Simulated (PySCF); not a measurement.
## Correlation energy of Po²⁺ (polonium, charge +2)

[Xe] 4f14 5d10 6s2 6p2, high-spin 3P determinant. Computed with PySCF 2.14 in x2c-TZVPPall with one added diffuse shell each of s, p, d, f type (12s8p7d4f, 99 functions), with scalar relativity by spin-free X2C-1e. Frozen: [Xe] 4f14 5d10; 4 electrons correlated.

```json
{"level": "CCSD", "correlation energy (mhartree)": "-47.91"}
{"level": "(T)", "correlation energy (mhartree)": "-0.78"}
{"level": "CCSD(T)", "correlation energy (mhartree)": "-48.69"}
```

Diagnostics: T1 = 0.0047, D1 = 0.0119, largest double amplitude 0.070.

Q: Is a single reference adequate?

A: Mostly. T1 lies below 0.03, but a double amplitude of this size points to a near-degeneracy that CCSD handles and MP2 describes poorly.

Spin-orbit coupling is strong in this species, so the high-spin LS determinant is a model state.
